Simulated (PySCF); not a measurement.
Ligand exchange on a metal centre used in film growth or etching (Ti CH3-SH). Gas-phase values, no solvent. One relaxed conformer stands for each flexible species; it need not be the lowest. All members: neutral, multiplicity 1. Level: B3LYP-D3(BJ)/def2-TZVP // BP86-D3(BJ)/def2-SVP (PySCF), beside PBE-D3(BJ)/def2-TZVP // BP86-D3(BJ)/def2-SVP (PySCF) at the same geometries. B3LYP has the VWN-RPA correlation part, as in Gaussian. 

```tsv
species	HOMO–LUMO gap, PBE (eV)	HOMO–LUMO gap, B3LYP-D3(BJ) (eV)
[Ti(SH)4]	2.78	4.39
[Ti(CH3)(SH)3]	3.00	withheld
[Ti(CH3)2(SH)2]	3.11	4.87
[Ti(CH3)3(SH)]	3.17	5.04
[Ti(CH3)4]	3.48	5.62
```

### Question
Fit y = a + b·x, y being the HOMO–LUMO gap at the first level, to the 4 complete rows by least squares, with x = the PBE value in eV. Give a, b and the rms residual, and predict the withheld value.

### Answer
Means of the 4 rows: x̄ = 3.135, ȳ = 4.98 eV. Σ(x − x̄)² = 0.2469 and Σ(x − x̄)(y − ȳ) = 0.4351, so b = 1.762 and a = ȳ − b·x̄ = -0.544 eV. The rms residual is 0.041 eV. At x = 3 the line gives 4.74 eV. The run for [Ti(CH3)(SH)3] gave 4.68 eV, so the line is off by 0.06 eV, within twice the rms residual.

Codes: PySCF.
